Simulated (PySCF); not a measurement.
A GIAO shielding run with PySCF (density fitting, scalar relativity only through the core potential, gas phase) on InMe2(acac), C7H13InO2:

```
$ OMP_NUM_THREADS=1 python probes_run.py task.json out

{"job": {"kind": "nmr", "xc": "KT2", "basis": {"default": "pcSseg-1", "In": "def2-TZVP"}, "pop": false}, "charge": 0, "multiplicity": 1}
In     1.364994    -0.108918     1.158422
C      0.718543     0.169961     3.188115
H      0.158242     1.113905     3.256016
H      1.563177     0.204655     3.890165
H      0.050678    -0.656603     3.471126
C      3.168922    -0.453798     0.044662
H      2.904189    -0.779752    -0.971453
H      3.796201    -1.224295     0.515014
H      3.749974     0.477720    -0.023863
O      0.328151     1.432538     0.006861
C     -0.645747     1.294847    -0.791346
C     -1.107922     2.563462    -1.454700
C     -1.309675     0.091856    -1.094589
C     -1.025125    -1.178999    -0.560896
C     -1.855540    -2.352254    -1.004535
O     -0.117887    -1.453433     0.279298
H     -1.949778     2.408956    -2.140717
H     -1.397359     3.286841    -0.676939
H     -0.263393     3.008163    -2.002988
H     -2.130476     0.150983    -1.808921
H     -2.654499    -2.074703    -1.702943
H     -2.292231    -2.836399    -0.117833
H     -1.196160    -3.095093    -1.479717
```

Hardware: 1 thread of an Arm Neoverse V1, shared host.

Task: How large is the calculation?

Result: 92 electrons, 268 basis functions and 1362 auxiliary functions.

Task: How long does it take, and how much memory does it need?

Result: 100 s of wall time, with 16 SCF cycles; peak memory 1.3 GiB. Times on a shared host scatter by some tens of per cent.

Task: And these other runs on the same molecule and hardware: GIAO shielding at PBE0/pcSseg-1 (def2-TZVP on In)?

Result: PBE0/pcSseg-1 (def2-TZVP on In): 268 functions, 94 s.
